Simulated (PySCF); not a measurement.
**Worked example: refractive index and permittivity of the vapour**

Ga(F)3(NH3) (F₃GaH₃N), SMILES N.[F][Ga]([F])[F] (of its parts, which are bonded in the computed structure), neutral, multiplicity 1.

Geometry optimised at r2SCAN-D4/def2-SVP. The structure was generated by enumeration; whether it is a known compound was not checked.

PBE/def2-TZVP in PySCF gives a mean static polarisability of 34.4 bohr³ and a dipole moment of 6.36 D. Take an ideal gas at 298.15 K and 1 bar, whether or not the substance is that volatile.

Work out n − 1 in the optical limit and the static ε − 1.


Polarisability volume α' = 34.4 × 0.148185 = 5.10 Å³. Number density N = p/kT = 2.43e-5 Å⁻³.
Dilute limit of Lorentz–Lorenz: n − 1 = 2π N α' = 0.00078.
Orientation term of Debye: μ²/(3kT) = 8.098 Å³ × μ²(D²) = 327.55 Å³.
ε − 1 = 4π N (α' + μ²/3kT) = 0.10. Orientation of the dipole supplies 98 % of the static response; it can't follow optical fields. Vibrational polarisation and dispersion are left out.
